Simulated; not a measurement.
Harmonic frequencies (cm⁻¹) at PBE0-D4/def2-TZVP from the program: 57, 114, 128, 181, 186, 304, 468, 571, 580, 722, 778, 786, 976, 991, 1348, 1466, 1475, 2280, 3073, 3170, 3172.

Each molecule was computed in one conformer, which needn't be the lowest.

**Question.** Which molecule is it?
A. `C[Si](S)(Cl)Cl`
B. `CS[SiH](Cl)Cl`
C. `S[SiH](Cl)CCl`
D. `C[SiH](O)F`

**Answer.** B.

Wall times of runs on species here: PBE0-D4/def2-TZVP vibrational analysis (4 runs), 1.8 to 8.4 min each. They ran on 2 to 4 threads of Arm Neoverse V2 (where recorded). Some shared hosts; development build.
